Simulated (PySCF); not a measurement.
Cl3Hf (SMILES [Cl][Hf]([Cl])[Cl]), doublet, at a GFN2-xTB geometry (such geometries of metal compounds can be far from the true shape) (the multiplicity is a formal guess) (core potentials on Hf).

PySCF was given this input:
```python
from pyscf import gto, scf, dft

mol = gto.Mole()
mol.atom = '''
    Hf    0.010519    0.029146    0.019842
    Cl    2.090261   -0.419428   -0.588395
    Cl   -0.859655   -0.973893    1.789929
    Cl   -1.275159    1.269880   -1.285572
'''
mol.basis = 'def2-svp'
mol.ecp = {'Hf': 'def2-svp'}
mol.charge = 0
mol.spin = 1
mol.verbose = 4
mol.build()

mf = dft.UKS(mol)
mf.xc = 'b3lyp'
mf.kernel()
```

Problem. Predict the nuclear repulsion energy from PySCF with B3LYP/def2-SVP.

Solution. 266.1584 Eh

Problem. Predict the Mulliken (on the basis functions themselves) charges in atom order from B3LYP/def2-SVP.

Solution. Hf1 0.51, Cl2 -0.17, Cl3 -0.17, Cl4 -0.17

Problem. What dipole moment does B3LYP/def2-SVP give?

Solution. 0.16 D

Problem. What is the computed number of basis functions (B3LYP/def2-SVP)?

Solution. 86

These values belong to the state on which the SCF converged, which isn't shown to be the lowest.
